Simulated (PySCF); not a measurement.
A series of related molecules.

All values: PBE0/pcSseg-1 (PySCF) at GFN2-xTB geometries, gas phase, one conformer each.

(1) Rank by dipole moment, lowest first.
A. `[CH3:1][O:2]/[CH:3]=[P:4]/[C:5]([CH3:6])=[O:7]` with C1–O2–C3–P4 180°, C3–P4–C5–C6 180°
B. `[CH2:1]=[C:2]([CH3:3])/[P:4]=[CH:5]/[O:6][CH3:7]` with C1–C2–P4–C5 180°, P4–C5–O6–C7 180°
C. `[CH3:1][O:2]/[CH:3]=[P:4]/[CH:5]1[CH2:6][CH2:7]1` with C1–O2–C3–P4 0°, C3–P4–C5–C6 37°
D. `[CH3:1][O:2]/[CH:3]=[P:4]/[c:5]1[cH:6][cH:7][cH:8][c:9]([CH3:10])[cH:11]1` with C1–O2–C3–P4 -173°, C3–P4–C5–C6 46°
E. `[CH2:1]=[CH:2]/[C:3]([O:4][CH3:5])=[P:6]\[CH:7]1[CH2:8][CH2:9]1` with C1–C2–C3–O4 2°, C2–C3–O4–C5 179°, C3–P6–C7–C8 -156°

(2) Rank by HOMO–LUMO gap, highest first.
A. `CO/C=P/c1cccc(C)c1`
B. `CO/C=P/c1ccc(F)cc1`
C. `C=C/C(OC)=P\C1CC1`
D. `CO/C=P/C1CC1`

(3) Rank by the highest Hirshfeld charge on any atom, lowest value first.
A. `CO/C=P/C(C)=O`
B. `C=C(C)/P=C/OC`
C. `CO/C=P/c1ccc(F)cc1`

## Answers

(1) C (0.33 D), E (0.59 D), A (1.68 D), D (2.86 D), B (3.22 D).

(2) D (5.35 eV), A (4.87 eV), B (4.73 eV), C (4.41 eV).

(3) B (+0.059 e), C (+0.090 e), A (+0.112 e).

All values together:

```tsv
SMILES	change	formula	μ (D)	HOMO (eV)	LUMO (eV)	lowest IAO charge (e)	highest IAO charge (e)	lowest Hirshfeld charge (e)	highest Hirshfeld charge (e)
CO/C=P/C1CC1	parent	C5H9OP	0.33	-6.20	-0.85	-0.322 (C)	+0.214 (P)	-0.096 (O)	+0.057 (H)
C=C(C)/P=C/OC	cPr replaced by isopropenyl	C5H9OP	3.22	-6.02	-1.22	-0.424 (C)	+0.292 (P)	-0.120 (C)	+0.059 (H)
CO/C=P/c1cccc(C)c1	cPr replaced by m-tolyl	C9H11OP	2.86	-6.08	-1.21	-0.426 (C)	+0.285 (P)	-0.115 (C)	+0.059 (H)
C=C/C(OC)=P\C1CC1	H replaced by vinyl	C7H11OP	0.59	-6.06	-1.66	-0.323 (C)	+0.187 (P)	-0.092 (C)	+0.055 (H)
CO/C=P/C(C)=O	cPr replaced by COCH3	C4H7O2P	1.68	-6.65	-1.80	-0.474 (C)	+0.219 (C)	-0.229 (O)	+0.112 (C)
CO/C=P/c1ccc(F)cc1	cPr replaced by 4-FC6H4	C8H8FOP	1.80	-6.21	-1.48	-0.277 (O)	+0.296 (C)	-0.090 (O)	+0.090 (C)
```

Conformers: `[CH3:1][O:2]/[CH:3]=[P:4]/[CH:5]1[CH2:6][CH2:7]1` with C1–O2–C3–P4 0°, C3–P4–C5–C6 37°; `[CH2:1]=[C:2]([CH3:3])/[P:4]=[CH:5]/[O:6][CH3:7]` with C1–C2–P4–C5 180°, P4–C5–O6–C7 180°; `[CH3:1][O:2]/[CH:3]=[P:4]/[c:5]1[cH:6][cH:7][cH:8][c:9]([CH3:10])[cH:11]1` with C1–O2–C3–P4 -173°, C3–P4–C5–C6 46°; `[CH2:1]=[CH:2]/[C:3]([O:4][CH3:5])=[P:6]\[CH:7]1[CH2:8][CH2:9]1` with C1–C2–C3–O4 2°, C2–C3–O4–C5 179°, C3–P6–C7–C8 -156°; `[CH3:1][O:2]/[CH:3]=[P:4]/[C:5]([CH3:6])=[O:7]` with C1–O2–C3–P4 180°, C3–P4–C5–C6 180°; `[CH3:1][O:2]/[CH:3]=[P:4]/[c:5]1[cH:6][cH:7][c:8]([F:9])[cH:10][cH:11]1` with C1–O2–C3–P4 0°, C3–P4–C5–C6 177°.

Question: Give the shifts from the parent, `CO/C=P/C1CC1`.

Answer: 
```csv
SMILES,change in μ (D),change in HOMO (eV),change in LUMO (eV)
C=C(C)/P=C/OC,+2.89,+0.18,-0.37
CO/C=P/c1cccc(C)c1,+2.53,+0.12,-0.36
C=C/C(OC)=P\C1CC1,+0.26,+0.14,-0.81
CO/C=P/C(C)=O,+1.35,-0.45,-0.95
CO/C=P/c1ccc(F)cc1,+1.47,-0.01,-0.63
```

Cost: 6 timed runs behind this (PBE0/pcSseg-1 NMR shielding; inputs of 14 to 22 atoms) took 22 s to 2 min of wall time each (median 55 s), on one thread of various Arm Neoverse and Intel Xeon processors (where recorded). Some hosts were shared, so the times are rough.
